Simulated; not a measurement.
Program: an electronic-structure code.

Input:

```yaml
crystal:
  periodic: [false, false, false]
  atoms:
    - { symbol: B, position_ang: [-0.103188, -0.638241, 0.099756] }
    - { symbol: As, position_ang: [1.053383, 0.989455, -0.018182] }
    - { symbol: H, position_ang: [-1.241797, -0.558766, 0.495948] }
    - { symbol: H, position_ang: [0.371869, -1.721943, -0.144292] }
    - { symbol: H, position_ang: [-0.080256, 1.929485, -0.43323] }
magnetization:
  spin_polarized: true
  initial_magnetization: 1
basis:
  gaussian: { orbitals: def2-SVP }
hamiltonian:
  xc: pbe0
  dispersion: d4
neb:
  order_check: false
  images: 1
  f_tol: 0.03
  max_iterations: 8
  climbing: false
  final_atoms:
    - { symbol: B, position_ang: [-0.08830887, -0.38202616, 0.16383709] }
    - { symbol: As, position_ang: [1.08549141, 1.16026773, 0.41045832] }
    - { symbol: H, position_ang: [-1.17147746, -0.40651173, 0.70314718] }
    - { symbol: H, position_ang: [0.24778648, -1.28223616, -0.57125228] }
    - { symbol: H, position_ang: [-0.07348056, 0.91049633, -0.7061903] }
  initial_path:
    images:
      - { positions_ang: [[-0.103188, -0.638241, 0.099756], [1.053383, 0.989455, -0.018182], [-1.241797, -0.558766, 0.495948], [0.371869, -1.721943, -0.144292], [-0.080256, 1.929485, -0.43323]] }
      - { positions_ang: [[-0.06705176, -0.39351806, 0.02988923], [1.18429814, 1.08509962, -0.25757402], [-1.21000849, -0.24067073, 0.23856317], [0.3361662, -1.49615919, -0.00354246], [-0.24339309, 1.04523837, -0.00733592]] }
      - { positions_ang: [[-0.08830887, -0.38202616, 0.16383709], [1.08549141, 1.16026773, 0.41045832], [-1.17147746, -0.40651173, 0.70314718], [0.24778648, -1.28223616, -0.57125228], [-0.07348056, 0.91049633, -0.7061903]] }
  n_images: 5
```

Launched with:

```bash
$ dft run input.yaml --threads 1 --pin off --max-ram 2048MiB --backend cpu --events-out ev --progress --plain --runs-dir out
```

Task: What does the program answer?

Result: The program refused the input.

```
Error: YAML parse error: error: line 34 column 3: unknown field `n_images`, expected one of images, spring, climbing, order_check, relax_end_points, f_tol, exx_force_gate, max_iterations, max_displacement, density_extrapolation, optimiser, initial_path, freeze_fraction, magnetization_jump, magnetization_bend, levels_near_fermi, parallel_images, constraints, final_atoms
  --> <input>:34:3
   |
32 |       - { positions_ang: [[-0.06705176, -0.39351806, 0.02988923], […
33 |       - { positions_ang: [[-0.08830887, -0.38202616, 0.16383709], […
34 |   n_images: 5
   |   ^ unknown field `n_images`, expected one of images, spring, climbing, order_check, relax_end_points, f_tol, exx_force_gate, max_iterations, max_displacement, density_extrapolation, optimiser, initial_path, freeze_fraction, magnetization_jump, magnetization_bend, levels_near_fermi, parallel_images, constraints, final_atoms
```

Run time: the PBE0-D4/def2-SVP path search behind this (5 atoms in its input) lasted 0.05 s of wall time on one thread of AMD EPYC 7R43 (Zen 3). The host was shared, and the program was a development build.
